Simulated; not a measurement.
Task: Isoelectronic series with 8 electrons, each ion in its NIST ground configuration. Method: Dirac Kohn-Sham, PBE, spin-unpolarised, spherical densities, finite nucleus; open shells fill j = l - 1/2 first; Fermi nuclear charge, rms radius of each element as measured or else 0.836 A^(1/3) + 0.57 fm; computed with a radial shooting solver on a logarithmic mesh with Libxc functionals. Total energies (hartree) and mean radii <r> (bohr):

ion     configuration  E (hartree)    2p3/2    2p1/2
O        [He] 2s2 2p4    -75.00272    1.267    1.264
Al5+     [He] 2s2 2p4   -230.50609   0.5394   0.5377
Ar10+    [He] 2s2 2p4   -474.62962   0.3483   0.3463
V15+     [He] 2s2 2p4   -808.27984   0.2576   0.2552
As25+    [He] 2s2 2p4  -1750.02146   0.1694   0.1660
Sr30+    [He] 2s2 2p4  -2362.12828   0.1445   0.1407
Tc35+    [He] 2s2 2p4  -3071.87107   0.1259   0.1217
Cd40+    [He] 2s2 2p4  -3882.55276   0.1115   0.1068
I45+     [He] 2s2 2p4  -4798.13456  0.09998  0.09475
Ce50+    [He] 2s2 2p4   -5823.3396  0.09056  0.08482
Eu55+    [He] 2s2 2p4   -6963.7700  0.08270  0.07644
Er60+    [He] 2s2 2p4   -8226.1798  0.07604  0.06924
Ta65+    [He] 2s2 2p4   -9618.6311  0.07031  0.06296
Pt70+    [He] 2s2 2p4  -11150.8494  0.06534  0.05741
Bi75+    [He] 2s2 2p4  -12834.5989  0.06098  0.05245
Ra80+    [He] 2s2 2p4  -14684.0383  0.05712  0.04796
Np85+    [He] 2s2 2p4  -16717.8485  0.05367  0.04385
Cf90+    [He] 2s2 2p4  -18957.7467  0.05058  0.04005
Lr95+    [He] 2s2 2p4  -21432.4519  0.04778  0.03650
Hs100+   [He] 2s2 2p4  -24180.4122  0.04524  0.03315

Estimate the row of Ni20+ ([He] 2s2 2p4).

Result: E (hartree) -1232.81703; 2p3/2 0.2044; 2p1/2 0.2016.

Cost: 21 timed runs behind this took 0.04 s of wall time each, on one thread (processor not recorded).
